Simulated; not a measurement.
Reactions of F3H4NO2Si2, SMILES `O[SiH](F)N[Si](O)(F)F`.

Computed with an electronic-structure code on PBE0-D4/def2-TZVP structures; ΔE is electronic, products minus reactants. CCSD(T)/CBS adds triple-zeta CCSD(T) − MP2 to the extrapolated MP2 energy (def2 sets, frozen cores). This one scheme is used for every species. DFT in def2-TZVPP. For Ge outer-core shells are correlated without core-valence functions, which leaves a few kJ/mol of doubt a bond. Scalar relativity is left out up to krypton. Each species was taken in one conformer, which may not be the lowest.

```tsv
reaction	CCSD(T)/CBS(def2) (eV)
`O[SiH](F)N[Si](O)(F)F` + `O[SiH2]F` → `O[SiH](F)O[SiH2]F` + `N[Si](O)(F)F`	-0.55
`O[SiH](F)N[Si](O)(F)F` + `CN[SiH2]Cl` → `CN([SiH2]Cl)[SiH](O)F` + `N[Si](O)(F)F`	?
`O[SiH](F)N[Si](O)(F)F` + `C[NH][GeH3]` → `C[N]([GeH3])[SiH](O)F` + `N[Si](O)(F)F`	-0.05
`O[SiH](F)N[Si](O)(F)F` + `BO` → `BO[SiH](O)F` + `N[Si](O)(F)F`	-0.26
`O[SiH](F)N[Si](O)(F)F` + `[OH][GeH3]` → `O[SiH](F)[O][GeH3]` + `N[Si](O)(F)F`	-0.61
```

(1) Fill in the missing values. (Best estimate.)

Largest T1 diagnostic: 0.014, for `BO`.

## Answers

(1) The program gave: `O[SiH](F)N[Si](O)(F)F` + `CN[SiH2]Cl` → `CN([SiH2]Cl)[SiH](O)F` + `N[Si](O)(F)F`: +0.09 eV.

Wall times of runs on species here: PBE0-D4/def2-TZVP vibrational analysis (9 runs), 11 s to 2.8 min each. They ran on 2 to 4 threads of various AMD EPYC, Arm Neoverse and Intel Xeon processors (where recorded). Some shared hosts; development build.
